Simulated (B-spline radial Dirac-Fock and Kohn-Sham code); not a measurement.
Photoabsorption cross section of Fr⁶⁺ by shell

System: francium as Fr⁶⁺ in the configuration [Xe] 4f14 5d10 6s2 6p1.

These are calculated numbers from a radial finite-basis atomic code; the model is Dirac-Hartree-Slater photoionisation with all multipoles and Dirac-Fock thresholds.

Computed thresholds (eV): K 101204.0, L1 18719.2, L2 17979.5, L3 15104.2, M1 4733.0, M2 4400.6, M3 3741.9, M4 3210.4, M5 3075.2, N1 1234.7, N2 1087.2, N3 919.2, N4 681.3, N5 650.0, N6 336.6, N7 329.2, O1 313.6, O2 257.2, O3 221.4, O4 136.7, O5 131.7, P1 93.86, P2 79.68, P3 72.86.

```csv
photon energy (eV),total (b),K (%),L (%),M (%),N (%),O (%),P (%)
98.3,134600,–,–,–,–,–,100.0
118,102300,–,–,–,–,–,100.0
257,460000,–,–,–,–,91.9,8.1
297,477600,–,–,–,–,93.6,6.4
322,503500,–,–,–,–,94.6,5.4
543,4.368e+06,–,–,–,91.7,8.0,0.3
657,3.799e+06,–,–,–,92.0,7.8,0.3
782,3.136e+06,–,–,–,91.9,7.8,0.3
925,2.545e+06,–,–,–,91.9,7.9,0.3
1210,1.580e+06,–,–,–,90.9,8.8,0.3
1580,951000,–,–,–,89.9,9.8,0.3
1770,751600,–,–,–,89.4,10.2,0.3
3200,509900,–,–,60.2,34.6,5.1,0.2
3230,716700,–,–,72.3,24.1,3.5,0.1
6570,159700,–,–,77.2,19.2,3.4,0.2
7530,113500,–,–,77.0,19.3,3.5,0.2
12200,33150,–,–,76.7,19.3,3.8,0.2
22800,25600,–,74.8,19.2,4.9,1.0,0.1
37900,6769,–,75.6,18.5,4.8,1.0,0.1
118000,1424,78.1,16.6,4.0,1.0,0.2,0.0
```

Run: 8.8 s of CPU time on 1 thread of Neoverse-N1 (shared host), peak memory 0.45 GiB.
